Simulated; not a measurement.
Program: an electronic-structure code.

The input (input.yaml):

```yaml
crystal:
  periodic: [false, false, false]
  atoms:
    - { symbol: Ge, position_ang: [0.067037, 0.0, 0.047538] }
    - { symbol: H, position_ang: [-0.06529, 0.0, 1.564543] }
    - { symbol: H, position_ang: [1.453283, 0.0, -0.582645] }
    - { symbol: F, position_ang: [-0.788015, 1.369642, -0.557218] }
    - { symbol: F, position_ang: [0.217037, 0.1, 0.047538] }
basis:
  gaussian: { orbitals: def2-mTZVP }
hamiltonian:
  xc: r2scanh
  dispersion: d4
md:
  timestep: 0.25
  n_steps: 25
  ensemble: nvt_nose_hoover
  temperature: 300.0
  initial_velocities: maxwell_boltzmann
  seed: 83060
  nose_hoover: { tau: 50.0, chain_length: 5 }
```

Run as:

```bash
$ dft run input.yaml --threads 2 --pin off --max-ram 3072MiB --backend cpu --events-out ev --progress --plain --runs-dir out
```

Question: What happens when this is run, and what is wrong with the input?

Answer: The last atom was typed 0.18 Å from the first. The program accepted the input, but its numbers aren't properties of this system. All steps were run.

```
md step     0: t =     0.00 fs  T =   300.0 K  F+E_penalty+E_count = -54639.98665219 eV  E_kin = 0.116334 eV  conserved = -54639.87031819 eV  (26 SCF iters)
md step     1: t =     0.25 fs  T = 28252892.2 K  F+E_penalty+E_count = -61981.68981412 eV  E_kin = 10955.906461 eV  conserved = -31569.16852473 eV  (55 SCF iters)
md step     2: t =     0.50 fs  T = 7065742.1 K  F+E_penalty+E_count = -61982.06105101 eV  E_kin = 2739.953437 eV  conserved = -31568.34011495 eV  (40 SCF iters)
md step     3: t =     0.75 fs  T = 2895556.1 K  F+E_penalty+E_count = -61981.02065016 eV  E_kin = 1122.838752 eV  conserved = -31568.30160112 eV  (32 SCF iters)
md step     4: t =     1.00 fs  T = 1444244.6 K  F+E_penalty+E_count = -61980.21553996 eV  E_kin = 560.049183 eV  conserved = -31568.29546395 eV  (34 SCF iters)
md step     5: t =     1.25 fs  T = 831753.9 K  F+E_penalty+E_count = -61979.63035868 eV  E_kin = 322.537533 eV  conserved = -31568.29420336 eV  (36 SCF iters)
md step     6: t =     1.50 fs  T = 527657.9 K  F+E_penalty+E_count = -61979.19189307 eV  E_kin = 204.615180 eV  conserved = -31568.29389783 eV  (40 SCF iters)
md step     7: t =     1.75 fs  T = 357981.9 K  F+E_penalty+E_count = -61978.85181335 eV  E_kin = 138.818219 eV  conserved = -31568.29382340 eV  (38 SCF iters)
md step     8: t =     2.00 fs  T = 255156.9 K  F+E_penalty+E_count = -61978.58029011 eV  E_kin = 98.944740 eV  conserved = -31568.29381857 eV  (41 SCF iters)
md step     9: t =     2.25 fs  T = 188893.7 K  F+E_penalty+E_count = -61978.35837173 eV  E_kin = 73.249195 eV  conserved = -31568.29383108 eV  (42 SCF iters)
md step    10: t =     2.50 fs  T = 144102.2 K  F+E_penalty+E_count = -61978.17356782 eV  E_kin = 55.879963 eV  conserved = -31568.29384507 eV  (43 SCF iters)
md step    11: t =     2.75 fs  T = 112643.4 K  F+E_penalty+E_count = -61978.01735478 eV  E_kin = 43.680843 eV  conserved = -31568.29386051 eV  (42 SCF iters)
md step    12: t =     3.00 fs  T = 89844.6 K  F+E_penalty+E_count = -61977.88370203 eV  E_kin = 34.839927 eV  conserved = -31568.29387306 eV  (43 SCF iters)
md step    13: t =     3.25 fs  T = 72884.1 K  F+E_penalty+E_count = -61977.76823487 eV  E_kin = 28.263012 eV  conserved = -31568.29388329 eV  (88 SCF iters)
md step    14: t =     3.50 fs  T = 59984.8 K  F+E_penalty+E_count = -61977.66770083 eV  E_kin = 23.260907 eV  conserved = -31568.29389218 eV  (44 SCF iters)
md step    15: t =     3.75 fs  T = 49986.6 K  F+E_penalty+E_count = -61977.57962127 eV  E_kin = 19.383793 eV  conserved = -31568.29390037 eV  (44 SCF iters)
md step    16: t =     4.00 fs  T = 42108.9 K  F+E_penalty+E_count = -61977.50206769 eV  E_kin = 16.328997 eV  conserved = -31568.29390752 eV  (44 SCF iters)
md step    17: t =     4.25 fs  T = 35812.6 K  F+E_penalty+E_count = -61977.43351578 eV  E_kin = 13.887410 eV  conserved = -31568.29391382 eV  (44 SCF iters)
md step    18: t =     4.50 fs  T = 30716.4 K  F+E_penalty+E_count = -61977.37274188 eV  E_kin = 11.911197 eV  conserved = -31568.29391982 eV  (44 SCF iters)
md step    19: t =     4.75 fs  T = 26545.2 K  F+E_penalty+E_count = -61977.31874819 eV  E_kin = 10.293691 eV  conserved = -31568.29392561 eV  (45 SCF iters)
md step    20: t =     5.00 fs  T = 23096.9 K  F+E_penalty+E_count = -61977.27070990 eV  E_kin = 8.956528 eV  conserved = -31568.29393124 eV  (45 SCF iters)
md step    21: t =     5.25 fs  T = 20220.7 K  F+E_penalty+E_count = -61977.22793675 eV  E_kin = 7.841198 eV  conserved = -31568.29393684 eV  (46 SCF iters)
md step    22: t =     5.50 fs  T = 17802.3 K  F+E_penalty+E_count = -61977.18984455 eV  E_kin = 6.903377 eV  conserved = -31568.29394235 eV  (46 SCF iters)
md step    23: t =     5.75 fs  T = 15753.9 K  F+E_penalty+E_count = -61977.15593441 eV  E_kin = 6.109043 eV  conserved = -31568.29394779 eV  (46 SCF iters)
md step    24: t =     6.00 fs  T = 14007.3 K  F+E_penalty+E_count = -61977.12577675 eV  E_kin = 5.431770 eV  conserved = -31568.29395315 eV  (46 SCF iters)
md step    25: t =     6.25 fs  T = 12509.2 K  F+E_penalty+E_count = -61977.09899910 eV  E_kin = 4.850805 eV  conserved = -31568.29395841 eV  (87 SCF iters)
Total energy: -61977.09900634 eV, -2277.6163788963 hartree
Atom 0 at    -0.628635    -0.460384     0.047972 Å, force     1.989020     3.894561    -0.378260 eV/Å
Atom 1 at    -0.158292    -0.017983     1.534740 Å, force    -0.913325    -0.399740    -0.243494 eV/Å
Atom 2 at     1.494375     0.122252    -0.549714 Å, force     0.186079     0.816361     0.146340 eV/Å
Atom 3 at    -0.787856     1.356955    -0.552121 Å, force    -0.129827    -2.839187     0.885380 eV/Å
Atom 4 at     2.879153     1.867183     0.040617 Å, force    -1.131947    -1.471995    -0.409965 eV/Å
Dipole moment:    -0.937074    -1.223240     0.132944 e Å
```

Time and hardware: the r2SCANh-D4/def2-mTZVP dynamics run behind this (5 atoms in its input) took 63 s on 2 threads of Arm Neoverse V2, with a peak memory of 0.16 GiB. The host was shared, and the program was a development build.
